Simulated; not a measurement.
Input (BLYP/def2-TZVPD):

Input:
```yaml
crystal:
  periodic: [false, false, false]
  atoms:
    - {symbol: Mg, position_ang: [0.00000000, 0.00000000, 0.00000000]}
    - {symbol: I, position_ang: [-0.00000000, -0.00000000, -2.59576746]}
    - {symbol: I, position_ang: [0.00000000, 0.00000000, 2.59576746]}
basis:
  gaussian:
    orbitals: def2-TZVPD
hamiltonian:
  xc: {name: BLYP}
total_charge: 1
magnetization: {spin_polarized: true, initial_magnetization: 1}
output: {forces: true}
```

End of the output:

```
integrals: 0.08 GiB planned
1136 factors; their error is unknown
mean field: 0.62 GiB planned
mean field evaluation 1: about -21636.3717 eV, gradient 1.9e1 eV
mean field evaluation 2: about -21633.1239 eV, gradient 3.1e1 eV
mean field evaluation 4: about -21638.6054 eV, gradient 3.6e0 eV
mean field evaluation 8: about -21638.6052 eV, gradient 3.6e0 eV
mean field evaluation 16: about -21638.6474 eV, gradient 1.8e-5 eV
mean field evaluation 32: about -21638.6474 eV, gradient 2.8e-6 eV
mean field evaluation 64: about -21638.6498 eV, gradient 3.8e-2 eV
mean field evaluation 96: about -21637.6025 eV, gradient 2.7e-4 eV
mean field -21638.64741154 eV, -795.2056251721 hartree, gradient 3.5e-6 eV, S^2 0.751773; 11 other end points of the search recorded, 0 dependent functions left out
the calculation of the forces begins
reference -21638.64773326 eV, -795.2056369952 hartree; 31, 30 occupied and 122, 123 virtual orbitals, 1136 factors
Total energy: -21638.64773326 eV, -795.2056369952 hartree
Atom 0 at     0.000000     0.000000     0.000000 Å, force     0.000000     0.000000     0.000000 eV/Å
Atom 1 at    -0.000000    -0.000000    -2.595767 Å, force    -0.000000    -0.000000    -0.196377 eV/Å
Atom 2 at     0.000000     0.000000     2.595767 Å, force    -0.000000    -0.000000     0.196377 eV/Å
Dipole moment:     0.000000     0.000000    -0.000000 e Å
```
